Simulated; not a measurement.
All-electron atom: At in [Hg] 6p4 6d1 (not the ground configuration).

Method: Dirac Kohn-Sham, B86b exchange with PBE correlation, spin-unpolarised, spherical densities, finite nucleus; open shells are shared between the two j in proportion to 2j + 1; Fermi nuclear charge, rms radius 5.5391 fm; computed with a radial shooting solver on a logarithmic mesh with Libxc functionals.

Energy parts (hartree):
| part | energy |
|---|---|
| total | -22920.7463 |
| kinetic | 27022.5463 |
| electron-nucleus | -58270.6377 |
| Hartree | 8744.2745 |
| exchange-correlation | -416.9294 |

Orbitals (lengths in bohr, moments of r in powers of bohr):
| orbital | occ. | eigenvalue (hartree) | <r> |
|---|---|---|---|
| 1s1/2 | 2 | -3516.298 | 0.01529 |
| 2s1/2 | 2 | -637.0512 | 0.06359 |
| 2p1/2 | 2 | -612.9635 | 0.05196 |
| 2p3/2 | 4 | -517.4118 | 0.06126 |
| 3s1/2 | 2 | -155.5415 | 0.1653 |
| 3p1/2 | 2 | -144.5545 | 0.1559 |
| 3p3/2 | 4 | -123.0146 | 0.1728 |
| 3d3/2 | 4 | -105.0085 | 0.1498 |
| 3d5/2 | 6 | -100.4788 | 0.1548 |
| 4s1/2 | 2 | -36.76087 | 0.3632 |
| 4p1/2 | 2 | -31.92492 | 0.3632 |
| 4p3/2 | 4 | -26.54662 | 0.3982 |
| 4d3/2 | 4 | -18.67920 | 0.4000 |
| 4d5/2 | 6 | -17.67615 | 0.4110 |
| 4f5/2 | 6 | -7.42622 | 0.4149 |
| 4f7/2 | 8 | -7.18757 | 0.4208 |
| 5s1/2 | 2 | -6.99489 | 0.7896 |
| 5p1/2 | 2 | -5.26584 | 0.8349 |
| 5p3/2 | 4 | -4.17105 | 0.9204 |
| 5d3/2 | 4 | -1.70736 | 1.101 |
| 5d5/2 | 6 | -1.56325 | 1.138 |
| 6s1/2 | 2 | -0.86217 | 1.929 |
| 6p1/2 | 1.33333 | -0.46761 | 2.286 |
| 6p3/2 | 2.66667 | -0.34638 | 2.601 |
| 6d3/2 | 0.4 | -0.02500 | 7.322 |
| 6d5/2 | 0.6 | -0.02309 | 7.752 |
| 7s1/2 | 0 | -0.08620 | 5.957 |

The highest occupied level is 6d5/2 at -0.628 eV. The configuration is held as typed, so some empty levels lie below it. The density falls to 0.001 e/bohr^3 at r = 4.66 bohr. The electron density at the nucleus is 3.504e+06 e/bohr^3. Summed over all electrons, <r^2> = 135.7 bohr^2, which gives a Langevin (diamagnetic) susceptibility term of -107 x 10^-6 cm^3/mol.

The run behind this took 0.21 s (wall time) on one thread (processor not recorded).
